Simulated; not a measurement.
Consider the ligand exchange at a Ga–C bond: `C/C(O)=[CH]/[GaH2]` + `B1CN1` → `[GaH2][N]1BC1` + `C=C(C)O`.

Isolated molecules relaxed with PBE0-D4/def2-TZVP; ΔE leaves out vibrations. CCSD(T)/CBS is the MP2 limit (def2-TZVPP, def2-QZVPP) plus CCSD(T) − MP2 in def2-TZVPP, frozen cores. This one scheme is used for every species. Functionals use def2-TZVPP. B3LYP here is the variant with VWN-RPA as its local correlation; programs differ in this. For Ga outer-core shells are correlated without core-valence functions, which leaves a few kJ/mol of doubt a bond. Scalar relativity is left out up to krypton. One conformer a species, not always the lowest.

```
             level  ΔE (kJ/mol)  difference from CCSD(T)/CBS
            PBE-D4        -40.4                          9.7
         r2SCAN-D4        -47.1                          3.0
          B3LYP-D4        -51.3                         -1.2
           ωB97X-V        -50.4                         -0.3
           ωB97M-V        -47.9                          2.2
            B2PLYP        -54.3                         -4.2
               PBE        -41.6                          8.5
            r2SCAN        -47.5                          2.6
     HF/def2-TZVPP        -68.8                        -18.7
    MP2/def2-TZVPP        -53.6                         -3.5
SCS-MP2/def2-TZVPP        -58.5                         -8.4
   CCSD/def2-TZVPP        -56.1                         -6.0
SCS-MP2/def2-QZVPP        -57.2                         -7.1
      HF/CBS(def2)        -69.9                        -19.8
     MP2/CBS(def2)        -50.3                         -0.2
    CCSD/CBS(def2)        -52.8                         -2.7
       CCSD(T)/CBS        -50.1                            0
```

Largest T1 diagnostic among the species: 0.014.

In def2-TZVPP, CCSD(T) changes the Hartree–Fock value by +15.4 kJ/mol (the triples alone add +2.7 kJ/mol) and MP2 changes it by +15.2 kJ/mol.

CCSD(T)/CBS has its own doubt, a few kJ/mol and more with outer-core shells, so smaller differences from it don't rank the levels.

Wall times of runs on species here (7 to 12 atoms): PBE-D4/def2-TZVPP single point (4 runs), 1 to 3.7 s each on 2 to 4 threads; B3LYP-D4/def2-TZVPP single point (4 runs), 1.2 to 7 s each on 2 to 4 threads; B97M-V/def2-TZVPP single point (3 runs), 2.5 to 14 s each on 2 to 4 threads; PBE0-D4/def2-TZVP relaxation (4 runs), 7 to 68 s each on 2 to 4 threads; PBE0-D4/def2-TZVP vibrational analysis (3 runs), 29 s to 3.1 min each on 2 to 4 threads; CCSD(T)/def2-QZVPP single point, 8.6 min on 2 threads. They ran on various Arm Neoverse and Intel Xeon processors. The hosts were shared, so the times are rough. The program was a development build.
